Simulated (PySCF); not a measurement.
Compound: C4H6S2Si.
Z-matrix (Å and degrees, PBE0-D3(BJ)/def2-SVP geometry), rows numbered from 1:
```
Si
S   1  2.1520
C   2  1.7601  1  103.86
C   3  1.3758  2  124.43  1  -176.68
C   4  1.4220  3  112.56  2  -179.76
C   5  1.3684  4  113.02  3    -0.06
S   6  1.7200  5  111.35  4     0.19
H   1  1.4917  2  111.52  3    60.93
H   1  1.4919  2  111.56  3   -61.77
H   1  1.4893  2  102.62  3   179.69
H   4  1.0906  3  122.92  2     0.32
H   5  1.0911  4  123.81  3  -179.97
H   6  1.0890  5  128.73  4  -179.84
```

Level of theory: core-valence-separated Tamm–Dancoff BHandHLYP/aug-pcX-1 (pcseg-1 on H, def2-SVPD on Si, def2-SVPD on S) in PySCF, non-relativistic, gas phase, PBE0-D3(BJ)/def2-SVP geometry. No empirical shift is added; at this level the pattern usually sits a few eV under experiment.

What does the C 1s absorption edge look like?

| E (eV) | f | core hole on | main final orbital | polarisation |
| --- | --- | --- | --- | --- |
| 283.39 | 0.0368 | C5 | LUMO (44 %) | normal to the local trigonal plane |
| 283.46 | 0.0632 | C4 | LUMO (51 %) | normal to the local trigonal plane |
| 283.52 | 0.0659 | C6 | LUMO (69 %) | normal to the local trigonal plane |
| 284.23 | 0.0623 | C3 | LUMO (74 %) | normal to the local trigonal plane |
| 285.67 | 0.0355 | C6 | LUMO+1 (33 %) | in the local trigonal plane |
| 285.90 | 0.0102 | C4 | LUMO (38 %) | normal to the local trigonal plane |
| 286.01 | 0.0096 | C5 | LUMO (45 %) | normal to the local trigonal plane |
| 286.02 | 0.0135 | C4 | LUMO+2 (45 %) | in the local trigonal plane |
| 286.05 | 0.0202 | C5 | LUMO+2 (64 %) | in the local trigonal plane |
| 286.22 | 0.0224 | C3 | LUMO+1 (35 %) | in the local trigonal plane |
| 286.37 | 0.0013 | C4 | LUMO+1 (69 %) | in the local trigonal plane |
| 286.49 | 0.0589 | C3 | spread | in the local trigonal plane |
| 286.55 | 0.0078 | C5 | LUMO+1 (68 %) | in the local trigonal plane |
| 286.57 | 0.0164 | C6 | LUMO+2 (60 %) | in the local trigonal plane |
| 287.11 | 0.0011 | C4 | LUMO+3 (68 %) | in the local trigonal plane |
| 287.30 | 0.0021 | C4 | LUMO+2 (37 %) | in the local trigonal plane |
| 287.37 | 0.0043 | C6 | spread | in the local trigonal plane |
| 287.40 | 0.0022 | C5 | LUMO+4 (51 %) | in the local trigonal plane |
| 287.44 | 0.0008 | C5 | LUMO+3 (43 %) | – |

The first line with a tenth or more of the strongest one's intensity is at 283.39 eV (f = 0.037), with the hole on C5 (aromatic CH carbon), polarised normal to the local trigonal plane: a 1s→π* resonance. The strongest listed is at 283.52 eV (f = 0.066; C6, 1s→π*).

Roots within 0.03 eV whose holes lie on the same, on equivalent or on shared atoms are summed into one line, and the highest roots are left out, as the search may have cut off their partners. Final orbitals are the ground state's empty Kohn–Sham orbitals. A dash: too weak, shared between unlike atoms, or no plane or axis to refer to.

What are the wavelength and the wavenumber of the 285.67 eV line?

λ = 12398.42 eV Å/285.67 eV = 43.401 Å; 2.3041 × 10⁶ cm⁻¹.

Only the lowest roots of each edge were sought.

Rough CPU time on one thread of a shared machine: about 28 s.

One conformer stands for the species.

The PySCF run behind this (13 atoms in its input) needed 28 s (wall time) on one thread (processor not recorded).
